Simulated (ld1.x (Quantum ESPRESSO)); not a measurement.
# Building the PAW potential for curium (Cm) (PBE, scalar-relativistic).

```
Element                 : Cm (Z = 96)
Generator               : ld1.x (Quantum ESPRESSO) 7.5
Type                    : PAW
Functional              : PBE
Relativity              : scalar-relativistic
Frozen core             : [Xe] 4f14 5d10
Valence charge          : 18
Reference configuration : 5f7 6s2 6p6 6d1 7s1.75 7p0.25
Partial waves           : 6s (bound): rcut 1.90, rcutus 2.10 bohr; 7s (bound): rcut 1.90, rcutus 2.10 bohr; 6p (bound): rcut 2.35, rcutus 3.00 bohr; 7p (bound): rcut 2.35, rcutus 3.00 bohr; 6d (bound): rcut 3.85, rcutus 4.55 bohr; 6d channel at 2.15 Ry: rcut 3.85, rcutus 4.55 bohr; 5f (bound): rcut 1.55, rcutus 1.75 bohr; 5f channel at -0.1 Ry: rcut 1.55, rcutus 1.75 bohr
Local potential         : all-electron potential smoothed inside 3.90 bohr (lloc = -2)
Core correction         : Bessel-smoothed model core, default radius (core density twice the valence density)
Augmentation charge     : PSQ, radius 1.40 bohr
```

All-electron outer shells of the reference configuration (PBE, scalar-relativistic, ld1.x):

```csv
shell,level (eV),outermost node (bohr),outermost maximum (bohr)
5p,-247.90,0.38,0.65
5d,-121.45,0.40,0.73
6s,-56.47,0.72,1.23
6p,-26.36,0.82,1.49
5f,-7.21,0.40,0.91
7s,-4.79,1.60,3.23
6d,-2.32,0.98,2.25
7p,-1.31,2.06,4.76
```

Q: Estimate the cutoffs (Ry, on a coarse ladder) from which the occupation-weighted sum of valence levels, in a spherical-Bessel basis at the reference potential, stays within 10 and 1 mRy of its value at 400 Ry.

A: 50 Ry and 90 Ry.

Q: What does a ghost test show?

A: No extra level below or beside the all-electron valence levels (s, p, d, f tested).

Q: Is the overlap operator S = 1 + Σ q|β⟩⟨β| positive definite (Bessel basis up to 400 Ry)?

A: Yes: its lowest eigenvalue is 0.07 (p channel).

Q: Which valence shell sets the plane-wave cutoff?

A: 5f: its level needs 60 Ry to come within 1 mRy, against 18 Ry for 7s.

Its largest configuration-test error is +0.4 meV (5f7 6s2 6p6 6d1 7s2 7p0). Test run stopped at test 2 of 7 (negative rho).

The calculation behind this took 2.8 s (wall time) on one thread (processor not recorded).
